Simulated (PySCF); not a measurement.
A species of formula C5H10N2SSi has this rotational fingerprint, computed with PBE0/pcSseg-1 in PySCF (dipole) on a GFN2-xTB geometry, gas phase:

* Rotational constants: A = 1966, B = 823.1, C = 716.7 MHz
* Dipole components: |μa| = 1.39 D, |μb| = 2.79 D, |μc| = 0.00 D
* Inertial defect: -165.91 u·Å²
* κ: -0.83

Task: Which structure is it? (One computed conformer of each.)
A. `[H]/[N:5]=[C:4](\[CH2:3][C:2]#[N:1])[CH2:6][CH2:7][S:8][SiH3:9]` with C2–C3–C4–N5 117°, C3–C4–C6–C7 -102°, C4–C6–C7–S8 65°, C6–C7–S8–Si9 -175°
B. `[N:1]#[C:2][CH2:3][C:4]1([NH:5][SiH2:6][SH:7])[CH2:8][CH2:9]1` with C2–C3–C4–N5 62°, C3–C4–N5–Si6 140°, C4–N5–Si6–S7 -179°, N5–Si6–S7–H 52°
C. `[CH3:1][CH2:2][c:3]1[cH:4][c:5]([S:6][SiH3:7])[n:8][nH:9]1` with C1–C2–C3–C4 -89°, C4–C5–S6–Si7 -178°
D. `[CH3:1][S:2][C@@H:3]1[CH2:4][CH2:5][Si@@:6]1([NH2:7])[C:8]#[N:9]` with C1–S2–C3–C4 -75°, C5–Si6–N7–H 171° and -50°
E. `C[Si](C)(C)c1nncs1`

Result: E. It is C[Si](C)(C)c1nncs1, an asymmetric top, point group Cs. The candidates at the same level (rigid rotor, commonest isotopes):

```csv
SMILES,A (MHz),B (MHz),C (MHz),μa (D),μb (D),μc (D),Δ (u·Å²),point group,rotor
N#CCC1(N[SiH2]S)CC1,1694,677.8,525.1,1.32,3.62,1.93,-81.58,C1,asymmetric top
CCc1cc(S[SiH3])n[nH]1,3434,578.8,522.6,3.92,1.76,0.28,-53.31,C1,near-prolate asymmetric top
[H]/N=C(\CC#N)CCS[SiH3],2336,533.5,491.3,3.54,1.30,1.50,-134.92,C1,near-prolate asymmetric top
CS[C@@H]1CC[Si@@]1(N)C#N,1851,692.8,672.5,3.18,1.29,1.51,-250.96,C1,near-prolate asymmetric top
C[Si](C)(C)c1nncs1,1966,823.1,716.7,1.39,2.79,0.00,-165.91,Cs,asymmetric top
```

`CCc1cc(S[SiH3])n[nH]1` has A 75 % too high; `[H]/N=C(\CC#N)CCS[SiH3]` has B 35 % too low; `N#CCC1(N[SiH2]S)CC1` has C 27 % too low; `CS[C@@H]1CC[Si@@]1(N)C#N` has B 16 % too low. In the right answer the mirror of this Cs structure is the ab plane, so μc vanishes by symmetry. No structure here is proved a minimum.

Timing: 5 timed runs behind this (PBE0/pcSseg-1 NMR shielding; inputs of 19 atoms) took 37 s to 1.8 min of wall time each (median 64 s), on one thread of various Arm Neoverse and Intel Xeon processors (where recorded). Some hosts were shared with other jobs, which can slow a run.
